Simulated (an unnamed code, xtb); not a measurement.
Isomers of C3H10Si2 in order of energy

3 gas-phase structures of C3H10Si2, from a drawn sample of its isomers (lower ones may exist). Each was relaxed with GFN2-xTB:

A. `[SiH3][C@@H]1C[C@@H]1[SiH3]`, a singlet
B. `[SiH3]C1([SiH3])CC1`, a singlet
C. `[SiH3][C@@H]1C[C@H]1[SiH3]`, a singlet

Problem. Estimate their order in r2SCAN-D4/def2-SVP energy at these geometries, lowest first.

Solution. Calculated order at r2SCAN-D4/def2-SVP: B (0.000), C (0.052), A (0.122) eV.

Energies above the lowest of each column, in eV; the last columns are at PBE0-D3(BJ)/def2-SVP geometries:

```tsv
structure	GFN2-xTB	HF/STO-3G	r2SCAN-D4/def2-SVP	PBE0-D3(BJ)/def2-SVP	CCSD(T)/def2-SVP + ΔMP2/def2-TZVPP
B	0.053	0.101	0.000	0.000	0.000
C	0.000	0.000	0.052	0.057	0.062
A	0.065	0.086	0.122	0.127	0.162
```

CCSD(T)/def2-SVP + ΔMP2/def2-TZVPP puts B lowest; GFN2-xTB picks C, HF/STO-3G picks C. ΔMP2 is the change of the MP2 energy from the smaller to the larger basis.

Programs: unnamed code, xtb 6.7.1.

Wall time of the runs with 15 atoms in the input: unnamed code (15 runs), 0.16 to 15 s each. They ran on 2 threads of Intel Xeon 6975P-C (Granite Rapids). The times give a sense of scale. The hosts were shared with other jobs. The unnamed code was a development build.
